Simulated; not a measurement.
Species: Lr74+. Configuration: [Ar] 3d10 4s1. Method: scalar-relativistic Kohn-Sham, LB94 model potential, spin-polarised, spherical densities, finite nucleus; open shells are filled with parallel spins first (spin-orbit coupling, left out, can overturn this in heavy ions); Fermi nuclear charge, rms radius 5.95 fm (estimated from 0.836 A^(1/3) + 0.57 fm); computed with a radial shooting solver on a logarithmic mesh with Libxc functionals.

Unscreened Slater integrals over Kohn-Sham orbitals (eV). They are taken over the spin-up orbitals.

\begin{tabular}{lr}
integral & value \\ \hline
F0(4s,4s) & 101.99 \\
F0(4s,3d) & 126.38 \\
G2(4s,3d) & 13.270 \\
F0(4s,3p) & 124.22 \\
G1(4s,3p) & 13.542 \\
F0(4s,3s) & 125.41 \\
G0(4s,3s) & 10.266 \\
F0(3d,3d) & 211.69 \\
F2(3d,3d) & 108.76 \\
F4(3d,3d) & 70.196 \\
F0(3d,3p) & 198.76 \\
F2(3d,3p) & 95.526 \\
G1(3d,3p) & 103.95 \\
G3(3d,3p) & 69.004 \\
F0(3d,3s) & 204.16 \\
G2(3d,3s) & 88.196 \\
F0(3p,3p) & 191.60 \\
F2(3p,3p) & 95.168 \\
F0(3p,3s) & 195.70 \\
G1(3p,3s) & 127.43 \\
F0(3s,3s) & 200.55 \\
\end{tabular}

Timing: the run behind this took 0.21 s on one thread (processor not recorded).
